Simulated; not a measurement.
Name a neutral molecule of C, N, P, Si and H with HOMO energy (PBE0/def2-TZVPP) between -7.25 and -6.95 eV and LUMO energy (PBE/def2-TZVPP) between -1.50 and -1.20 eV (PBE0-D4/def2-TZVP geometry).

`PN1C[SiH2]1` (-6.96 eV, -1.30 eV). Other molecules can fit too; these were computed, each in one conformer that needn't be the lowest.

Wall-clock time of a run on this molecule: PBE0-D4/def2-TZVP vibrational analysis, 3.1 min. It ran on 2 threads of Arm Neoverse V1. Shared host; development build.
